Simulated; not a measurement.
Reactions of CH₃B₂Cl₂N (`ClB(Cl)B1CN1`).

Calculated with an electronic-structure code (gas phase, PBE0-D4/def2-TZVP geometries, no zero-point term in ΔE). CBS: MP2 limit from def2 TZ/QZ plus the TZ coupled-cluster correction, frozen cores. This one scheme is used for every species. Functionals use def2-TZVPP. For Br outer-core shells are correlated without core-valence functions, which leaves a few kJ/mol of doubt a bond. Scalar relativity is left out up to krypton. Each species was taken in one conformer, which may not be the lowest.

```csv
reaction,r2SCAN-D4 (eV),revPBE-D4 (eV),LDA (SPW92) (eV)
`ClB(Cl)B1CN1` + CH₄ → `CB1CN1` + `ClBCl`,0.04,0.08,0.03
`ClB(Cl)B1CN1` + HBr → `BrB1CN1` + `ClBCl`,-0.67,-0.61,-0.59
`ClB(Cl)B1CN1` + `N=C=O` → `O=C=NB(Cl)Cl` + `B1CN1`,-0.97,-0.90,-0.95
`ClB(Cl)B1CN1` + H₂O → `OB1CN1` + `ClBCl`,-1.03,-0.91,-1.00
```

Problem. Give the CCSD(T)/CBS values in the same order. (Best estimate.)

Solution. The program gave: -0.01, -0.72, -0.96, -0.97 eV.

Largest T1 diagnostic: 0.018, for `N=C=O`.

Wall times of runs on species here: PBE0-D4/def2-TZVP vibrational analysis (11 runs), 0.8 s to 2.6 min each. They ran on 2 to 4 threads of various AMD EPYC, Arm Neoverse and Intel Xeon processors (where recorded). Some shared hosts; development build.
